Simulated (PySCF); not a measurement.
Isomers of C6H12O, mass 100.089 u with the commonest isotopes. Computed with PBE0/def2-SVPD in PySCF (dipole) on a GFN2-xTB geometry, gas phase. One conformer each, none proved a minimum here; rigid rotors.

Task: Order these by out-of-plane moment Σ m c² = (Ia + Ib − Ic)/2, smallest first.
A. `[CH3:1][C:2]1([OH:3])[CH2:4][CH2:5][CH2:6][CH2:7]1` with C1–C2–O3–H 176°, C1–C2–C4–C5 147°, C2–C4–C5–C6 -40°, C4–C5–C6–C7 39°, C5–C6–C7–C2 -24° (1-methylcyclopentanol)
B. `[CH3:1][CH2:2][CH2:3][C@@H:4]([CH3:5])[CH:6]=[O:7]` with C1–C2–C3–C4 -179°, C2–C3–C4–C5 167°, C3–C4–C6–O7 -7° (2-methylpentanal)
C. `[CH3:1][CH2:2][CH:3]([CH:4]=[O:5])[CH2:6][CH3:7]` with C1–C2–C3–C4 65°, C2–C3–C4–O5 -119°, C2–C3–C6–C7 175°
D. `[CH3:1][C:2]([CH3:3])([CH3:4])[CH2:5][CH:6]=[O:7]` with C2–C5–C6–O7 -2° (3,3-dimethylbutyraldehyde)
E. `[CH2:1]=[C:2]([CH3:3])[CH2:4][CH2:5][CH2:6][OH:7]` with C1–C2–C4–C5 -116°, C2–C4–C5–C6 175°, C4–C5–C6–O7 176°, C5–C6–O7–H 58°

Result: C (17.82 u·Å²), B (20.51 u·Å²), E (21.30 u·Å²), A (54.78 u·Å²), D (56.60 u·Å²).

Task: Order these by radius of gyration √(Σ m r²/M), smallest first.
A. `[CH3:1][C:2]([CH3:3])([CH3:4])[CH2:5][CH:6]=[O:7]` with C2–C5–C6–O7 -2° (3,3-dimethylbutyraldehyde)
B. `[CH2:1]=[C:2]([CH3:3])[CH2:4][CH2:5][CH2:6][OH:7]` with C1–C2–C4–C5 -116°, C2–C4–C5–C6 175°, C4–C5–C6–O7 176°, C5–C6–O7–H 58°
C. `[CH3:1][CH2:2][CH2:3][C@@H:4]([CH3:5])[CH:6]=[O:7]` with C1–C2–C3–C4 -179°, C2–C3–C4–C5 167°, C3–C4–C6–O7 -7° (2-methylpentanal)
D. `[CH3:1][C:2]1([OH:3])[CH2:4][CH2:5][CH2:6][CH2:7]1` with C1–C2–O3–H 176°, C1–C2–C4–C5 147°, C2–C4–C5–C6 -40°, C4–C5–C6–C7 39°, C5–C6–C7–C2 -24° (1-methylcyclopentanol)
E. `[CH3:1][CH2:2][CH:3]([CH:4]=[O:5])[CH2:6][CH3:7]` with C1–C2–C3–C4 65°, C2–C3–C4–O5 -119°, C2–C3–C6–C7 175°

Result: D (1.724 Å), A (1.840 Å), E (1.994 Å), C (2.055 Å), B (2.301 Å).

Task: Order these by rotational constant B, smallest first.
A. `[CH3:1][CH2:2][CH:3]([CH:4]=[O:5])[CH2:6][CH3:7]` with C1–C2–C3–C4 65°, C2–C3–C4–O5 -119°, C2–C3–C6–C7 175°
B. `[CH3:1][CH2:2][CH2:3][C@@H:4]([CH3:5])[CH:6]=[O:7]` with C1–C2–C3–C4 -179°, C2–C3–C4–C5 167°, C3–C4–C6–O7 -7° (2-methylpentanal)
C. `[CH2:1]=[C:2]([CH3:3])[CH2:4][CH2:5][CH2:6][OH:7]` with C1–C2–C4–C5 -116°, C2–C4–C5–C6 175°, C4–C5–C6–O7 176°, C5–C6–O7–H 58°
D. `[CH3:1][C:2]1([OH:3])[CH2:4][CH2:5][CH2:6][CH2:7]1` with C1–C2–O3–H 176°, C1–C2–C4–C5 147°, C2–C4–C5–C6 -40°, C4–C5–C6–C7 39°, C5–C6–C7–C2 -24° (1-methylcyclopentanol)

Result: C (1076 MHz), B (1626 MHz), A (1895 MHz), D (2227 MHz).

| SMILES | point group | Ia (u·Å²) | Ib (u·Å²) | Ic (u·Å²) | κ | μa (D) | μb (D) | μc (D) |
| --- | --- | --- | --- | --- | --- | --- | --- | --- |
| CCC(C=O)CC | Cs | 149.21 | 266.68 | 380.26 | -0.45 | 0.00 | 2.90 | 0.76 |
| CCC[C@@H](C)C=O | C1 | 132.27 | 310.79 | 402.04 | -0.71 | 0.55 | 2.38 | 1.17 |
| CC(C)(C)CC=O | near Cs | 124.30 | 271.24 | 282.34 | -0.94 | 1.39 | 2.11 | 0.02 |
| CC1(O)CCCC1 | C1 | 125.19 | 226.92 | 242.56 | -0.85 | 1.69 | 0.09 | 0.36 |
| C=C(C)CCCO | C1 | 81.20 | 469.83 | 508.44 | -0.97 | 1.05 | 0.41 | 0.56 |

Time and hardware: 5 timed runs behind this (TDDFT PBE0/def2-SVPD; inputs of 19 atoms) took 19 to 82 s of wall time each (median 58 s), on one thread of various AMD EPYC, Arm Neoverse and Intel Xeon processors. The hosts were shared with other jobs, which can slow a run.
